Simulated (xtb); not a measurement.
xtb input (GFN2-xTB):

```bash
xtb mol.xyz --gfn 2 --ohess tight --chrg 0 --uhf 0
```
mol.xyz:
```
8

O     -1.01953281     1.34272862     0.33647040
B     -0.49652188     0.10122056     0.12411821
O     -1.33242476    -0.97367587     0.15056323
P      1.38423086    -0.26089082    -0.39641942
H     -0.38811245     2.04199736     0.25028317
H     -2.28639796    -0.70945094     0.39372754
H      1.93578940     0.66625531     0.48524964
H      1.53621600    -1.33462699     0.45278183
```

Output:

```
           -------------------------------------------------
          |                Calculation Setup                |
           -------------------------------------------------

           -------------------------------------------------
          |                 G F N 2 - x T B                 |
           -------------------------------------------------

        Reference                      10.1021/acs.jctc.8b01176
      * Hamiltonian:
        H0-scaling (s, p, d)           1.850000    2.230000    2.230000
        zeta-weighting                 0.500000
      * Dispersion:
        s8                             2.700000
        a1                             0.520000
        a2                             5.000000
        s9                             5.000000
      * Repulsion:
        kExp                           1.500000    1.000000
        rExp                           1.000000
      * Coulomb:
        alpha                          2.000000
        third order                    shell-resolved
        anisotropic                    true
        a3                             3.000000
        a5                             4.000000
        cn-shift                       1.200000
        cn-exp                         4.000000
        max-rad                        5.000000

          ...................................................
          :                      SETUP                      :
          :.................................................:
          :  # basis functions                  26          :
          :  # atomic orbitals                  25          :
          :  # shells                           13          :
          :  # electrons                        24          :
          :  max. iterations                   250          :
          :  Hamiltonian                  GFN2-xTB          :
          :  restarted?                      false          :
          :  GBSA solvation                  false          :
          :  PC potential                    false          :
          :  electronic temp.          300.0000000     K    :
          :  accuracy                    1.0000000          :
          :  -> integral cutoff          0.2500000E+02      :
          :  -> integral neglect         0.1000000E-07      :
          :  -> SCF convergence          0.1000000E-05 Eh   :
          :  -> wf. convergence          0.1000000E-03 e    :
          :  Broyden damping             0.4000000          :
          :  net charge                          0          :
          :  unpaired electrons                  0          :
          ...................................................

 iter      E             dE          RMSdq      gap      omega  full diag
   1    -13.8875386 -0.138875E+02  0.763E+00    4.69       0.0  T
   2    -14.0363683 -0.148830E+00  0.595E+00    4.56       1.0  T
   3    -14.0614512 -0.250829E-01  0.307E+00    5.08       1.0  T
   4    -14.0606974  0.753824E-03  0.161E+00    4.89       1.0  T
   5    -14.0690973 -0.839992E-02  0.335E-01    5.09       1.0  T
   6    -14.0691766 -0.792932E-04  0.103E-01    5.12       1.0  T
[...]

 * 7 selected distances

     #   Z          #   Z                                           value/Å
     1   8 O        2   5 B                                       1.3523355
     2   5 B        3   8 O                                       1.3414403
     2   5 B        4  15 P                                       1.9319785 (max)
     1   8 O        5   1 H                                       0.9559471 (min)
     3   8 O        6   1 H                                       0.9594001
     4  15 P        7   1 H                                       1.3848894
     4  15 P        8   1 H                                       1.3777222
Molecule has no symmetry elements
It seems to be the C1 point group

 * 4 distinct bonds (by element types)

   Z      Z             #   av. dist./Å        max./Å        min./Å
   1 H    8 O           2     0.9576736     0.9594001     0.9559471
   5 B    8 O           2     1.3468879     1.3523355     1.3414403
   1 H   15 P           2     1.3813058     1.3848894     1.3777222
   5 B   15 P           1     1.9319785     1.9319785     1.9319785

           -------------------------------------------------
          |               Frequency Printout                |
           -------------------------------------------------
 projected vibrational frequencies (cm⁻¹)
eigval :       -0.00     0.00     0.00     0.00     0.00     0.00
eigval :      107.78   227.74   340.98   381.98   536.16   561.36
eigval :      624.85   750.42   753.75   933.15   945.24  1128.86
eigval :     1183.18  1312.62  2312.20  2427.15  3577.36  3641.81
 reduced masses (amu)
   1: 14.75   2: 22.29   3: 23.24   4: 14.60   5: 20.11   6: 21.63   7:  2.75   8: 14.98
   9: 19.02  10:  8.16  11:  2.53  12: 15.17  13:  3.82  14:  4.36  15:  3.53  16:  3.86
  17:  7.03  18:  2.62  19:  9.91  20: 11.52  21:  1.85  22:  1.98  23:  1.86  24:  1.88
 IR intensities (km·mol⁻¹)
   1:  0.71   2:  0.33   3:  0.55   4:  1.03   5:  0.20   6:  1.98   7: 12.10   8:  4.55
   9: 14.56  10: 21.45  11: 96.39  12: 36.52  13:248.59  14: 11.97  15: 13.97  16:140.04
  17:176.27  18: 90.65  19:381.92  20:348.43  21:128.19  22:117.74  23:  9.73  24: 21.26
 Raman intensities (Ä⁴*amu⁻¹)
   1:  0.00   2:  0.00   3:  0.00   4:  0.00   5:  0.00   6:  0.00   7:  0.00   8:  0.00
   9:  0.00  10:  0.00  11:  0.00  12:  0.00  13:  0.00  14:  0.00  15:  0.00  16:  0.00
  17:  0.00  18:  0.00  19:  0.00  20:  0.00  21:  0.00  22:  0.00  23:  0.00  24:  0.00
 output can be read by thermo (or use thermo option).
 writing <g98.out> molden fake output.
 recommended (thermochemical) frequency scaling factor: 1.0
           -------------------------------------------------
          |             Thermodynamic Functions             |
           -------------------------------------------------

c1  symmetry found (for desy threshold:  0.10E+00) used in thermo

          ...................................................
          :                      SETUP                      :
          :.................................................:
          :  # frequencies                          18      :
          :  # imaginary freq.                       0      :
          :  linear?                             false      :
          :  only rotor calc.                    false      :
          :  symmetry                               c1      :
          :  rotational number                       1      :
          :  scaling factor                  1.0000000      :
          :  rotor cutoff                   50.0000000 cm⁻¹ :
          :  imag. cutoff                  -20.0000000 cm⁻¹ :
          :.................................................:

    mode    ω/cm⁻¹     T·S(HO)/kcal·mol⁻¹    T·S(FR)/kcal·mol⁻¹   T·S(vib)
   ------------------------------------------------------------------------
       1    107.78    -0.98643 ( 95.57%)    -0.82862 (  4.43%)    -0.97945
       2    227.74    -0.56549 ( 99.77%)    -0.60720 (  0.23%)    -0.56559
   ------------------------------------------------------------------------

   temp. (K)  partition function   enthalpy   heat capacity  entropy
                                   cal/mol     cal/K/mol   cal/K/mol   J/K/mol
 298.15  VIB   7.22                 1754.562     13.048      9.790
         ROT  0.799E+05              888.752      2.981     25.413
         INT  0.577E+06             2643.314     16.029     35.204
         TR   0.664E+27             1481.254      4.968     38.953
         TOT                        4124.5683    20.9969    74.1565   310.2707

       T/K    H(0)-H(T)+PV         H(T)/Eh          T*S/Eh         G(T)/Eh
   ------------------------------------------------------------------------
    298.15    0.657292E-02    0.561153E-01    0.352341E-01    0.208812E-01
Note: The following floating-point exceptions are signalling: IEEE_UNDERFLOW_FLAG IEEE_DENORMAL
normal termination of xtb
   ------------------------------------------------------------------------

         :::::::::::::::::::::::::::::::::::::::::::::::::::::
         ::                  THERMODYNAMIC                  ::
         :::::::::::::::::::::::::::::::::::::::::::::::::::::
         :: total free energy         -13.974457860644 Eh   ::
         ::.................................................::
         :: total energy              -13.995339026193 Eh   ::
         :: zero point energy           0.049542379597 Eh   ::
         :: G(RRHO) w/o ZPVE           -0.028661214047 Eh   ::
         :: G(RRHO) contrib.            0.020881165549 Eh   ::
         :::::::::::::::::::::::::::::::::::::::::::::::::::::

optimized geometry written to: xtbopt.xyz

           -------------------------------------------------
          | TOTAL ENERGY              -13.995339026193 Eh   |
          | TOTAL ENTHALPY            -13.939223728608 Eh   |
          | TOTAL FREE ENERGY         -13.974457860644 Eh   |
          | GRADIENT NORM               0.000158588949 Eh/α |
          | HOMO-LUMO GAP               5.103962062523 eV   |
           -------------------------------------------------

------------------------------------------------------------------------
------------------------------------------------------------------------
 total:
 SCF:
 ANC optimizer:
 analytical hessian:
```
